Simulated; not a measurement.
Results of a calculation; reference values are marked as such.
U3+, 89 electrons, occupied as [Rn] 5f3. Code: a radial shooting solver on a logarithmic mesh with Libxc functionals. Model: Dirac Kohn-Sham, PBE, spin-unpolarised, spherical densities, point nucleus; open shells fill j = l - 1/2 first.

Normalised radial functions P(r) = r R(r) (large component), r in bohr:

r            5p3/2    5d5/2    6p1/2
0.0007351   0.0017   0.0000   0.0082
0.0009883   0.0029   0.0000   0.0107
0.001318    0.0050   0.0000   0.0139
0.001772    0.0085   0.0001   0.0184
0.002383    0.0144   0.0002   0.0246
0.003204    0.0242   0.0004   0.0332
0.004307    0.0400   0.0009   0.0452
0.005791    0.0651   0.0021   0.0615
0.007723    0.1020   0.0046   0.0823
0.01038     0.1563   0.0101   0.1090
0.01396     0.2281   0.0216   0.1388
0.01877     0.3105   0.0445   0.1651
0.02524     0.3807   0.0872   0.1742
0.03393     0.3931   0.1600   0.1455
0.04525     0.2907   0.2646   0.0629
0.06084     0.0300   0.3910  -0.0747
0.0818     -0.3258   0.4766  -0.2090
0.11       -0.5487   0.4124  -0.2270
0.1479     -0.3481   0.1053  -0.0436
0.1988      0.2778  -0.3701   0.2420
0.2651      0.7714  -0.6767   0.3263
0.3565      0.4906  -0.4571   0.0173
0.4793     -0.5073   0.2908  -0.4193
0.6444     -1.2978   1.0332  -0.4287
0.8663     -1.2244   1.2156   0.1324
1.155      -0.6557   0.8637   0.7447
1.553      -0.1989   0.3917   0.9274
2.089      -0.0322   0.1104   0.6538
2.808      -0.0024   0.0175   0.2822
3.775      -0.0001   0.0013   0.0712
5.076      0.0000   0.0000   0.0090

5p3/2: eigenvalue -215.21 eV, 3 radial nodes at r = 0.0625, 0.177, 0.417 bohr, <r> = 0.774 bohr, 90 % of the charge inside 1.10 bohr. 5d5/2: eigenvalue -117.50 eV, 2 radial nodes at r = 0.159, 0.433 bohr, <r> = 0.897 bohr, 90 % of the charge inside 1.31 bohr. 6p1/2: eigenvalue -52.172 eV, 4 radial nodes at r = 0.0523, 0.155, 0.360, 0.819 bohr, <r> = 1.63 bohr, 90 % of the charge inside 2.34 bohr.

Cost: the calculation behind this needed 0.28 s (wall time) on one thread (processor not recorded).
